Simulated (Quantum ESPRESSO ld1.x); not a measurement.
The run below uses ld1.x (Quantum ESPRESSO 7.5).

```
 &input
    atom='Pu',
    iswitch=1,
    rel=2,
    dft='SLA-VWN',
    config='[Kr] 4d10 4f6',
    rel_dist='average',
    verbosity='high',
    lsmall=.true.,
    prefix='ld1',
    max_out_wfc=37,
    file_charge='ld1.rho',
 /
```

Command: `OMP_NUM_THREADS=1 ld1.x < ld1.in > ld1.out`

It prints, in part:

```
     Program LD1 v.7.5 starts

     --------------------------- All-electron run ----------------------------

     dirac relativistic calculation

     atomic number is 94.00
     dft =SLA-VWN   lsd =0 sic =0 latt =0  beta=0.20 tr2=1.0E-14
     Exchange-correlation= SLA-VWN
                           (   1   2   0   0   0   0   0)
     mesh =2145 r(mesh) = 100.35413 a.u. xmin = -8.00 dx = 0.00800
     1 Ry =  13.60569312 eV, c = 137.03599908

     n l j   nl                  e(Ry)          e(Ha)          e(eV)
     Spin orbit split results
     1 0 0.5 1S 1( 2.00)   -9095.078740336   -4547.539370168-123744.8502705
     2 0 0.5 2S 1( 2.00)   -1815.001722861    -907.500861430 -24694.3564589
     2 1 0.5 2P 1( 2.00)   -1755.841913045    -877.920956523 -23889.4462414
     2 1 1.5 2P 1( 4.00)   -1442.532398043    -721.266199021 -19626.6531277
     3 0 0.5 3S 1( 2.00)    -553.523589583    -276.761794791  -7531.0720962
     3 1 0.5 3P 1( 2.00)    -526.876262893    -263.438131447  -7168.5167467
     3 1 1.5 3P 1( 4.00)    -453.589120183    -226.794560092  -6171.3943731
     4 0 0.5 4S 1( 2.00)    -225.463317946    -112.731658973  -3067.5847145
     4 1 0.5 4P 1( 2.00)    -213.435269092    -106.717634546  -2903.9347729
     4 1 1.5 4P 1( 4.00)    -191.870382084     -95.935191042  -2610.5295380
     3 2 1.5 3D 1( 4.00)    -412.111062849    -206.055531425  -5607.0566537
     3 2 2.5 3D 1( 6.00)    -397.389692024    -198.694846012  -5406.7621999
     4 2 1.5 4D 1( 4.00)    -173.085513720     -86.542756860  -2354.9483837
     4 2 2.5 4D 1( 6.00)    -168.908597358     -84.454298679  -2298.1185415
     4 3 2.5 4F 1( 2.57)    -145.296968994     -72.648484497  -1976.8659718
     4 3 3.5 4F 1( 3.43)    -144.067741176     -72.033870588  -1960.1414754
     Averaged results
     1 0     1S 1( 2.00)   -9095.078740336   -4547.539370168-123744.8502705
     2 0     2S 1( 2.00)   -1815.001722861    -907.500861430 -24694.3564589
     2 1     2P 1( 6.00)   -1546.968903044    -773.484451522 -21047.5841656
     3 0     3S 1( 2.00)    -553.523589583    -276.761794791  -7531.0720962
     3 1     3P 1( 6.00)    -478.018167753    -239.009083877  -6503.7684977
     4 0     4S 1( 2.00)    -225.463317946    -112.731658973  -3067.5847145
     4 1     4P 1( 6.00)    -199.058677754     -99.529338877  -2708.3312830
     3 2     3D 1(10.00)    -403.278240354    -201.639120177  -5486.8799814
     4 2     4D 1(10.00)    -170.579363903     -85.289681951  -2320.8504784
     4 3     4F 1( 6.00)    -144.594553098     -72.297276549  -1967.3091167

     final scf error:  2.2E-15 reached in  23 iterations

     Etot =  -57252.375312 Ry,  -28626.187656 Ha, -778958.249057 eV

     Ekin =   71571.793967 Ry,   35785.896984 Ha,  973783.864977 eV
     Encl = -142194.902877 Ry,  -71097.451438 Ha,-1934660.212192 eV
     Eh   =   14195.263236 Ry,    7097.631618 Ha,  193136.395383 eV
     Exc  =    -824.529638 Ry,    -412.264819 Ha,  -11218.297225 eV

     normalization and overlap integrals

     s(1S/1S) =  1.000000  <r> =   0.0132  <r2> =    0.0002  r(max) =   0.0078
     LC norm =  0.86577158 + SC norm =  0.13422842 =  1.00000000
     s(2S/2S) =  1.000000  <r> =   0.0546  <r2> =    0.0036  r(max) =   0.0467
     LC norm =  0.96823339 + SC norm =  0.03176661 =  1.00000000
     s(2P/2P) =  1.000000  <r> =   0.0441  <r2> =    0.0025  r(max) =   0.0339
     LC norm =  0.96811104 + SC norm =  0.03188896 =  1.00000000
     s(2P/2P) =  1.000000  <r> =   0.0546  <r2> =    0.0036  r(max) =   0.0425
     LC norm =  0.97328939 + SC norm =  0.02671061 =  1.00000000
     s(3S/3S) =  1.000000  <r> =   0.1419  <r2> =    0.0232  r(max) =   0.1322
     LC norm =  0.98898272 + SC norm =  0.01101728 =  1.00000000
     s(3P/3P) =  1.000000  <r> =   0.1331  <r2> =    0.0208  r(max) =   0.1230
     LC norm =  0.98903568 + SC norm =  0.01096432 =  1.00000000
     s(3P/3P) =  1.000000  <r> =   0.1516  <r2> =    0.0267  r(max) =   0.1410
     LC norm =  0.99053582 + SC norm =  0.00946418 =  1.00000000
     s(4S/4S) =  1.000000  <r> =   0.2976  <r2> =    0.1000  r(max) =   0.2896
     LC norm =  0.99560805 + SC norm =  0.00439195 =  1.00000000
     s(4P/4P) =  1.000000  <r> =   0.2940  <r2> =    0.0983  r(max) =   0.2850
     LC norm =  0.99569681 + SC norm =  0.00430319 =  1.00000000
     s(4P/4P) =  1.000000  <r> =   0.3253  <r2> =    0.1199  r(max) =   0.3162
     LC norm =  0.99623034 + SC norm =  0.00376966 =  1.00000000
     s(3D/3D) =  1.000000  <r> =   0.1305  <r2> =    0.0200  r(max) =   0.1083
     LC norm =  0.99066463 + SC norm =  0.00933537 =  1.00000000
     s(3D/3D) =  1.000000  <r> =   0.1359  <r2> =    0.0215  r(max) =   0.1127
     LC norm =  0.99103358 + SC norm =  0.00896642 =  1.00000000
     s(4D/4D) =  1.000000  <r> =   0.3154  <r2> =    0.1141  r(max) =   0.3014
     LC norm =  0.99640641 + SC norm =  0.00359359 =  1.00000000
     s(4D/4D) =  1.000000  <r> =   0.3240  <r2> =    0.1202  r(max) =   0.3087
     LC norm =  0.99653144 + SC norm =  0.00346856 =  1.00000000
     s(4F/4F) =  1.000000  <r> =   0.2982  <r2> =    0.1014  r(max) =   0.2528
     LC norm =  0.99683310 + SC norm =  0.00316690 =  1.00000000
     s(4F/4F) =  1.000000  <r> =   0.3020  <r2> =    0.1039  r(max) =   0.2568
     LC norm =  0.99688287 + SC norm =  0.00311713 =  1.00000000

     LC charge = 51.23794426 + SC charge =  0.76205574 = 52.00000000

     ------------------------ End of All-electron run ------------------------
```

Run on one thread of a shared host, so times are rough (Intel(R) Xeon(R) Processor @ 2.60GHz): 0.64 s of CPU time, 0.68 s wall, 23 iterations on 2145 mesh points.
